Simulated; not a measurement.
Results of a calculation; reference values are marked as such.
Species: Pb VII. Configuration: [Xe] 4f14 5d7 6p1 (not the ground configuration).

Level of theory: scalar-relativistic Kohn-Sham, LDA (Slater exchange, Perdew-Wang correlation), spin-polarised, spherical densities, finite nucleus; open shells are filled with parallel spins first (spin-orbit coupling, left out, can overturn this in heavy ions); Fermi nuclear charge, rms radius 5.5012 fm (a radial shooting solver on a logarithmic mesh with Libxc functionals).

Energy parts (eV):
| part | energy |
|---|---|
| total | -567473.51 |
| kinetic | 640784.87 |
| electron-nucleus | -1410130.14 |
| Hartree | 211996.86 |
| exchange-correlation | -10125.10 |

Orbitals (lengths in bohr, moments of r in powers of bohr; r(max) is where P^2 peaks):
| orbital | occ. | eigenvalue (eV) | <r^2> | r(max) | <1/r> |
|---|---|---|---|---|---|
| 1s up | 1 | -88093.15 | 0.0003579 | 0.009856 | 101.2 |
| 1s down | 1 | -88093.10 | 0.0003579 | 0.009856 | 101.2 |
| 2s up | 1 | -15831.98 | 0.005428 | 0.05721 | 23.77 |
| 2s down | 1 | -15831.61 | 0.005428 | 0.05721 | 23.77 |
| 2p up | 3 | -13604.60 | 0.004620 | 0.04762 | 20.90 |
| 2p down | 3 | -13604.27 | 0.004620 | 0.04762 | 20.90 |
| 3s up | 1 | -3866.720 | 0.03492 | 0.1613 | 8.810 |
| 3s down | 1 | -3866.505 | 0.03492 | 0.1613 | 8.810 |
| 3p up | 3 | -3227.706 | 0.03615 | 0.1614 | 7.976 |
| 3p down | 3 | -3227.479 | 0.03615 | 0.1614 | 7.976 |
| 3d up | 5 | -2573.167 | 0.02994 | 0.1314 | 7.488 |
| 3d down | 5 | -2572.863 | 0.02994 | 0.1314 | 7.488 |
| 4s up | 1 | -942.0227 | 0.1668 | 0.3624 | 3.798 |
| 4s down | 1 | -941.6152 | 0.1668 | 0.3624 | 3.798 |
| 4p up | 3 | -732.3681 | 0.1911 | 0.3824 | 3.414 |
| 4p down | 3 | -731.9546 | 0.1911 | 0.3824 | 3.415 |
| 4d up | 5 | -489.1591 | 0.2144 | 0.3883 | 3.070 |
| 4d down | 5 | -488.6776 | 0.2141 | 0.3883 | 3.071 |
| 4f up | 7 | -220.3681 | 0.2453 | 0.3490 | 2.679 |
| 4f down | 7 | -219.7785 | 0.2441 | 0.3489 | 2.683 |
| 5s up | 1 | -229.9882 | 0.7984 | 0.7861 | 1.616 |
| 5s down | 1 | -227.8750 | 0.7946 | 0.7845 | 1.622 |
| 5p up | 3 | -170.4500 | 1.025 | 0.8749 | 1.398 |
| 5p down | 3 | -168.0226 | 1.020 | 0.8728 | 1.403 |
| 5d up | 5 | -101.8758 | 1.574 | 1.036 | 1.106 |
| 5d down | 2 | -99.1780 | 1.572 | 1.034 | 1.109 |
| 6p up | 1 | -62.7916 | 4.902 | 1.986 | 0.6165 |
| 6p down | 0 | -60.5590 | 5.011 | 1.995 | 0.6091 |

The highest occupied level is 6p up at -62.792 eV. The spin density at the nucleus is -22.22 e/bohr^3 (1s -1.31, 2s -2.84, 3s -0.17, 4s 1.81, 5s -19.71). The density falls to 0.001 e/bohr^3 at r = 3.24 bohr. Spin moment in Bohr magnetons: 4. Summed over all electrons, <r^2> = 31.32 bohr^2, which gives a Langevin (diamagnetic) susceptibility term of -24.8 x 10^-6 cm^3/mol. The electron density at the nucleus is 2.943e+06 e/bohr^3 (large components only).

Timing: the calculation behind this took 0.35 s on one thread (processor not recorded).
